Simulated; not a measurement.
Computed with an electronic-structure code on PBE0-D4/def2-TZVP structures; ΔE is electronic, products minus reactants. CBS: MP2 limit from def2 TZ/QZ plus the TZ coupled-cluster correction, frozen cores. This one scheme is used for every species. DFT in def2-TZVPP. B3LYP here is the variant with VWN-RPA as its local correlation; programs differ in this. For Ge outer-core shells are correlated without core-valence functions, which leaves a few kJ/mol of doubt a bond. Scalar relativity is left out up to krypton. One conformer a species, not always the lowest.

Consider the germylene formation by 1,1-elimination: `C[O][GeH2][AlH2]` → `[AlH3]` + `C[O][GeH]`.

`C[O][GeH2][AlH2]`:

Z-matrix (Å, degrees):
```
C
O 1 1.402
H 1 1.093 2 108.3
H 1 1.099 2 112.2 3 -119.1
H 1 1.101 2 112.5 3 118.9
Ge 2 1.796 1 117.1 3 -177.6
Al 6 2.496 2 110.6 1 64.6
H 6 1.553 2 107.0 1 -59.2
H 6 1.541 2 103.1 1 -172.5
H 7 1.587 6 120.5 2 -7.5
H 7 1.588 6 119.7 2 172.1
```

`[AlH3]`:

Z-matrix (Å, degrees):
```
Al
H 1 1.586
H 1 1.586 2 120.0
H 1 1.586 2 120.0 3 -179.9
```

`C[O][GeH]`:

```xyz
7

C     0.067    0.321    0.733
O    -0.889    0.326   -0.300
Ge   -0.793   -0.490   -1.872
H     0.383    1.348    0.941
H     0.947   -0.277    0.469
H    -0.383   -0.088    1.643
H     0.668   -1.139   -1.614
```

| level | ΔE (kJ/mol) | difference from CCSD(T)/CBS |
| --- | --- | --- |
| PBE-D4 | 116.0 | -1.5 |
| r2SCAN-D4 | 128.8 | 11.3 |
| PBE0-D4 | 130.0 | 12.5 |
| B3LYP-D4 | 99.5 | -18.0 |
| ωB97X-V | 122.2 | 4.7 |
| ωB97M-V | 107.1 | -10.4 |
| B2PLYP | 104.2 | -13.3 |
| PBE | 109.6 | -7.9 |
| r2SCAN | 127.0 | 9.5 |
| PBE0 | 124.2 | 6.7 |
| B3LYP | 89.5 | -28.0 |
| HF/def2-TZVPP | 99.8 | -17.7 |
| MP2/def2-TZVPP | 130.2 | 12.7 |
| SCS-MP2/def2-TZVPP | 118.3 | 0.8 |
| CCSD/def2-TZVPP | 122.0 | 4.5 |
| CCSD(T)/def2-TZVPP | 123.7 | 6.2 |
| HF/def2-QZVPP | 98.2 | -19.3 |
| MP2/def2-QZVPP | 126.1 | 8.6 |
| SCS-MP2/def2-QZVPP | 115.2 | -2.3 |
| HF/CBS(def2) | 98.0 | -19.5 |
| MP2/CBS(def2) | 124.0 | 6.5 |
| CCSD/CBS(def2) | 115.8 | -1.7 |
| CCSD(T)/CBS | 117.5 | 0 |

Largest T1 diagnostic among the species: 0.016.

The D4 term adds +10.1 kJ/mol with B3LYP and +5.8 kJ/mol with PBE0; it sums over pairs of atoms, weighted by their polarisabilities, and B3LYP, whose exchange is more repulsive, gets the larger term. From PBE to PBE0 (25 % exact exchange), in def2-TZVPP and without D4, ΔE moves by +14.5 kJ/mol.

CCSD(T)/CBS has its own doubt, a few kJ/mol and more with outer-core shells, so smaller differences from it don't rank the levels.

Wall-clock times of runs on species here (4 to 11 atoms): PBE-D4/def2-TZVPP single point (3 runs), 0.4 to 2.1 s each; r2SCAN-D4/def2-TZVPP single point (3 runs), 0.85 to 4.1 s each; wB97X-V/def2-TZVPP single point (3 runs), 1.3 to 6.5 s each; wB97M-V/def2-TZVPP single point (3 runs), 1.4 to 9 s each; PBE0-D4/def2-TZVP relaxation (3 runs), 1.1 to 22 s each; CCSD(T)/def2-TZVPP single point (3 runs), 0.85 to 49 s each. They ran on 2 to 4 threads of Intel Xeon 6975P-C (where recorded). Some hosts were shared, so the times are rough. The program was a development build.
